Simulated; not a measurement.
The gradient vanishes at this geometry of trisilane.

```xyz
11

Si    -1.9253    -0.3429     0.2055
Si    -0.0193     0.7529    -0.5986
Si     1.9397    -0.2170     0.2393
H     -1.9621    -0.2746     1.6912
H     -3.1643     0.2824    -0.3306
H     -1.8997    -1.7738    -0.2016
H     -0.0042     0.6897    -2.0877
H     -0.0700     2.1883    -0.2003
H      1.9450    -0.1489     1.7255
H      3.1443     0.4892    -0.2739
H      2.0155    -1.6458    -0.1688
```
Charge 0, spin multiplicity 1.

Problem. A frequency calculation with PBE0/def2-TZVP, restricted follows. What does it show?

Solution. Minimum. Vibrational wavenumbers (cm⁻¹): 85, 94, 100, 309, 386, 411 (the lowest ones).
